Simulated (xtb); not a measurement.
Relaxation of [Ge3H7]+ (intended: bonds 2 Ge–Ge, 7 Ge–H; flat 2D drawing taken as the geometry). Method: GFN2-xTB (xtb).

```bash
xtb start.xyz --gfn 2 --chrg 1 --uhf 0 --ohess vtight --cycles 600 --iterations 500
```

```xyz
10

Ge    -0.357935     1.633177    -1.391169
Ge     0.940188    -0.170581    -0.259320
Ge    -0.129958    -1.544729     1.525807
H     -1.140034     2.719879    -2.073058
H      0.840045     1.962216    -2.240689
H     -1.552607     1.305062    -0.544009
H      2.431137    -0.441088    -0.670551
H     -0.774448    -2.372312     2.600899
H      1.146965    -2.322652     1.692568
H     -1.403351    -0.768972     1.359522
```

Output:

```
   -------------------------------------------------
          |                Calculation Setup                |
           -------------------------------------------------

          program call               : xtb start.xyz --gfn 2 --chrg 1 --uhf 0 --ohess vtight --cycles 600 --iterations 500
          coordinate file            : start.xyz


           -------------------------------------------------
          |                 G F N 2 - x T B                 |
           -------------------------------------------------

        Reference                      10.1021/acs.jctc.8b01176
      * Hamiltonian:
        H0-scaling (s, p, d)           1.850000    2.230000    2.230000
        zeta-weighting                 0.500000
      * Dispersion:
        s8                             2.700000
        a1                             0.520000
        a2                             5.000000
        s9                             5.000000
      * Repulsion:
        kExp                           1.500000    1.000000
        rExp                           1.000000
      * Coulomb:
        alpha                          2.000000
        third order                    shell-resolved
        anisotropic                    true
        a3                             3.000000
        a5                             4.000000
        cn-shift                       1.200000
        cn-exp                         4.000000
        max-rad                        5.000000


          ...................................................
          :                      SETUP                      :
          :.................................................:
          :  # basis functions                  37          :
          :  # atomic orbitals                  34          :
          :  # shells                           16          :
          :  # electrons                        18          :
          :  max. iterations                   500          :
          :  Hamiltonian                  GFN2-xTB          :
          :  restarted?                      false          :
          :  GBSA solvation                  false          :
          :  PC potential                    false          :
          :  electronic temp.          300.0000000     K    :
          :  accuracy                    1.0000000          :
          :  -> integral cutoff          0.2500000E+02      :
          :  -> integral neglect         0.1000000E-07      :
          :  -> SCF convergence          0.1000000E-05 Eh   :
          :  -> wf. convergence          0.1000000E-03 e    :
          :  Broyden damping             0.4000000          :
          :  net charge                          1          :
          :  unpaired electrons                  0          :
          ...................................................

 iter      E             dE          RMSdq      gap      omega  full diag
   1     -8.6551811 -0.865518E+01  0.148E+01    0.71       0.0  T
   2     -8.3915997  0.263581E+00  0.197E+01    0.14       1.0  T
   3     -6.7077697  0.168383E+01  0.204E+01    0.07       1.0  T
   4     -7.9208855 -0.121312E+01  0.260E+01    0.24       1.0  T
   5     -8.2375992 -0.316714E+00  0.773E+00    0.62       1.0  T
   6     -8.6494358 -0.411837E+00  0.696E+00    0.07       1.0  T
   7     -8.7584520 -0.109016E+00  0.485E+00    0.05       1.0  T
   8     -8.7486295  0.982249E-02  0.744E+00    0.11       1.0  T
   9     -8.7686538 -0.200243E-01  0.655E+00    0.08       1.0  T
  10     -8.7736164 -0.496260E-02  0.306E+00    0.02       1.0  T
  11     -8.7706075  0.300892E-02  0.285E+00    0.01       1.0  T
  12     -8.7711426 -0.535128E-03  0.273E+00    0.01       1.0  T
  13     -8.7750589 -0.391628E-02  0.188E+00    0.01       1.0  T
  14     -8.7752287 -0.169791E-03  0.188E+00    0.01       1.0  T
  15     -8.7764904 -0.126172E-02  0.578E-01    0.01       1.0  T
  16     -8.7765475 -0.570555E-04  0.500E-01    0.01       1.0  T
  17     -8.7766934 -0.145939E-03  0.898E-02    0.01       1.0  T
  18     -8.7766996 -0.625415E-05  0.316E-02    0.02       1.0  T
  19     -8.7767003 -0.665667E-06  0.219E-02    0.02       1.4  T
  20     -8.7767002  0.138185E-06  0.142E-02    0.02       2.2  T
  21     -8.7767004 -0.254144E-06  0.874E-03    0.02       3.6  T
  22     -8.7767005 -0.378093E-07  0.147E-02    0.02       2.2  T
  23     -8.7767005 -0.796584E-07  0.341E-03    0.02       9.3  T
  24     -8.7767005 -0.177404E-08  0.173E-03    0.02      18.3  T
  25     -8.7767005 -0.793539E-09  0.217E-04    0.02     145.8  T
  26     -8.7767005  0.328733E-10  0.316E-04    0.02     100.1  T

   *** convergence criteria satisfied after 26 iterations ***

         #    Occupation            Energy/Eh            Energy/eV
      -------------------------------------------------------------
         1        2.0000           -0.8304060             -22.5965
       ...           ...                  ...                  ...
[...]
     4   1 H    0.977 --     1 Ge   0.799
     5   1 H    0.969 --     1 Ge   0.796
     6   1 H    0.992 --     1 Ge   0.803
     7   1 H    1.000 --     2 Ge   0.815
     8   1 H    0.975 --     3 Ge   0.798
     9   1 H    0.970 --     3 Ge   0.796
    10   1 H    0.993 --     3 Ge   0.803
 ---------------------------------------------------------------------------

Topologies differ in total number of bonds
Writing topology from bond orders to xtbtopo.mol

molecular dipole:
                 x           y           z       tot (Debye)
 q only:       -0.003       0.057       0.061
   full:        0.161      -0.035      -0.053       0.439
molecular quadrupole (traceless):
                xx          xy          yy          xz          yz          zz
 q only:       -7.946      -0.898       5.029       0.427     -12.047       2.916
  q+dip:       -6.094      -0.750       3.849       0.228      -9.239       2.245
   full:       -5.431       0.711       3.597       1.792      -9.172       1.834

           -------------------------------------------------
          |                Geometry Summary                 |
           -------------------------------------------------

      molecular mass/u    :      224.9382357
   center of mass at/Å    :        0.0451557      -0.0083436      -0.0128309
  moments of inertia/u·Å² :        0.5013427E+02   0.8503151E+03   0.8880321E+03
rotational constants/cm⁻¹ :        0.3362497E+00   0.1982516E-01   0.1898313E-01

 * 8 selected distances

     #   Z          #   Z                                           value/Å
     1  32 Ge       2  32 Ge                                      2.4834237 (max)
     2  32 Ge       3  32 Ge                                      2.4832109
Molecule has no symmetry elements
It seems to be the C1 point group
     1  32 Ge       4   1 H                                       1.5017690
     1  32 Ge       5   1 H                                       1.4993219 (min)
     1  32 Ge       6   1 H                                       1.5019946
     3  32 Ge       8   1 H                                       1.5013383
     3  32 Ge       9   1 H                                       1.4994464
     3  32 Ge      10   1 H                                       1.5019951

 * 2 distinct bonds (by element types)

   Z      Z             #   av. dist./Å        max./Å        min./Å
   1 H   32 Ge          6     1.5009776     1.5019951     1.4993219
  32 Ge  32 Ge          2     2.4833173     2.4834237     2.4832109

           -------------------------------------------------
          |               Frequency Printout                |
           -------------------------------------------------
 projected vibrational frequencies (cm⁻¹)
eigval :       -0.00    -0.00     0.00     0.00     0.00     0.00
eigval :       21.39    32.89    46.30   163.08   197.15   245.75
eigval :      343.51   356.42   399.19   412.47   565.52   694.27
eigval :      706.32   786.97   791.96   792.84   794.74  1639.82
eigval :     1930.79  1931.69  2020.84  2025.62  2031.51  2035.38
 reduced masses (amu)
   1: 63.91   2: 68.76   3: 68.33   4: 69.39   5: 63.89   6: 60.85   7:  1.36   8: 31.51
   9: 49.82  10: 68.49  11:  6.61  12: 69.50  13:  3.35  14:  3.63  15:  7.58  16:  7.06
  17:  4.36  18:  2.88  19:  3.12  20:  1.74  21:  1.75  22:  1.75  23:  1.80  24:  1.98
  25:  1.24  26:  1.24  27:  2.21  28:  2.22  29:  2.23  30:  2.24
 IR intensities (km·mol⁻¹)
   1:  1.51   2:  3.12   3:  3.62   4:  2.65   5:  0.73   6:  1.53   7:  0.05   8:  0.60
   9:  0.99  10:  0.09  11:  5.77  12: 15.91  13: 19.00  14:  0.50  15: 31.82  16: 19.38
  17:977.38  18:364.08  19: 59.15  20:  2.41  21: 24.72  22:151.86  23:174.72  24:519.25
  25:  7.83  26: 13.63  27: 39.47  28:441.44  29: 43.28  30:432.72
 Raman intensities (Ä⁴*amu⁻¹)
   1:  0.00   2:  0.00   3:  0.00   4:  0.00   5:  0.00   6:  0.00   7:  0.00   8:  0.00
   9:  0.00  10:  0.00  11:  0.00  12:  0.00  13:  0.00  14:  0.00  15:  0.00  16:  0.00
  17:  0.00  18:  0.00  19:  0.00  20:  0.00  21:  0.00  22:  0.00  23:  0.00  24:  0.00
  25:  0.00  26:  0.00  27:  0.00  28:  0.00  29:  0.00  30:  0.00
 output can be read by thermo (or use thermo option).
 writing <g98.out> molden fake output.
 recommended (thermochemical) frequency scaling factor: 1.0
           -------------------------------------------------
          |             Thermodynamic Functions             |
           -------------------------------------------------

c1  symmetry found (for desy threshold:  0.10E+00) used in thermo

          ...................................................
          :                      SETUP                      :
          :.................................................:
          :  # frequencies                          24      :
          :  # imaginary freq.                       0      :
          :  linear?                             false      :
          :  only rotor calc.                    false      :
          :  symmetry                               c1      :
          :  rotational number                       1      :
          :  scaling factor                  1.0000000      :
          :  rotor cutoff                   50.0000000 cm⁻¹ :
          :  imag. cutoff                  -20.0000000 cm⁻¹ :
          :.................................................:

    mode    ω/cm⁻¹     T·S(HO)/kcal·mol⁻¹    T·S(FR)/kcal·mol⁻¹   T·S(vib)
   ------------------------------------------------------------------------
       1     21.39    -1.93819 (  3.24%)    -1.30769 ( 96.76%)    -1.32813
       2     32.89    -1.68369 ( 15.77%)    -1.18040 ( 84.23%)    -1.25975
       3     46.30    -1.48171 ( 42.36%)    -1.07917 ( 57.64%)    -1.24970
       4    163.08    -0.74947 ( 99.12%)    -0.70627 (  0.88%)    -0.74909
       5    197.15    -0.64385 ( 99.59%)    -0.65007 (  0.41%)    -0.64388
       6    245.75    -0.52500 ( 99.83%)    -0.58481 (  0.17%)    -0.52510
   ------------------------------------------------------------------------

   temp. (K)  partition function   enthalpy   heat capacity  entropy
                                   cal/mol     cal/K/mol   cal/K/mol   J/K/mol
 298.15  VIB  0.382E+04             3987.286     20.682     25.519
         ROT  0.470E+06              888.752      2.981     28.936
         INT  0.180E+10             4876.038     23.663     54.455
         TR   0.326E+28             1481.254      4.968     42.115
         TOT                        6357.2920    28.6308    96.5703   404.0501

       T/K    H(0)-H(T)+PV         H(T)/Eh          T*S/Eh         G(T)/Eh
   ------------------------------------------------------------------------
    298.15    0.101310E-01    0.578960E-01    0.458837E-01    0.120124E-01
   ------------------------------------------------------------------------

         :::::::::::::::::::::::::::::::::::::::::::::::::::::
         ::                  THERMODYNAMIC                  ::
         :::::::::::::::::::::::::::::::::::::::::::::::::::::
         :: total free energy          -8.889273315854 Eh   ::
         ::.................................................::
         :: total energy               -8.901285673425 Eh   ::
         :: zero point energy           0.047765024159 Eh   ::
         :: G(RRHO) w/o ZPVE           -0.035752666588 Eh   ::
         :: G(RRHO) contrib.            0.012012357571 Eh   ::
         :::::::::::::::::::::::::::::::::::::::::::::::::::::

optimized geometry written to: xtbopt.xyz


           -------------------------------------------------
          | TOTAL ENERGY               -8.901285673425 Eh   |
          | TOTAL ENTHALPY             -8.843389659587 Eh   |
          | TOTAL FREE ENERGY          -8.889273315854 Eh   |
          | GRADIENT NORM               0.000672959553 Eh/α |
          | HOMO-LUMO GAP               2.419019969438 eV   |
           -------------------------------------------------
```

xtb reports convergence, with a small residual gradient norm of 0.00067 Eh/bohr and no imaginary frequency.
